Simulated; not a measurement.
Values are calculated unless marked as measured or tabulated.
These are the eigenvalues of the occupied orbitals of an atom or ion with whole-number occupations (hartree). Code: a radial shooting solver on a logarithmic mesh with Libxc functionals. Model: Dirac Kohn-Sham, BLYP, spin-unpolarised, spherical densities, finite nucleus; Fermi nuclear charge, rms radius of each element as measured or else 0.836 A^(1/3) + 0.57 fm.

| orbital | eigenvalue |
|---|---|
| 1s1/2 | -3529.000 |
| 2s1/2 | -724.5834 |
| 2p1/2 | -701.5138 |
| 2p3/2 | -610.8511 |
| 3s1/2 | -252.2123 |
| 3p1/2 | -242.0051 |
| 3p3/2 | -220.7571 |
| 3d3/2 | -204.4858 |
| 3d5/2 | -199.9225 |
| 4s1/2 | -123.6067 |
| 4p1/2 | -119.1529 |

Which element is it, and in what charge state? The configuration may be excited. Open shells, if any, fill j = l - 1/2 first.

Answer. Z = 84, polonium, charge +53: Po53+ in [Ar] 3d10 4s2 4p1. The list shows which subshells hold electrons but not how many an open one holds; the 1s level, -3529 hartree, gives Z - s = 84.0 by -(Z - s)^2/2, which with screening and relativity narrows Z to a few neighbours, and the depths of the outer levels then fix element, charge and occupations together.

The run behind this took 0.08 s on one thread (processor not recorded).
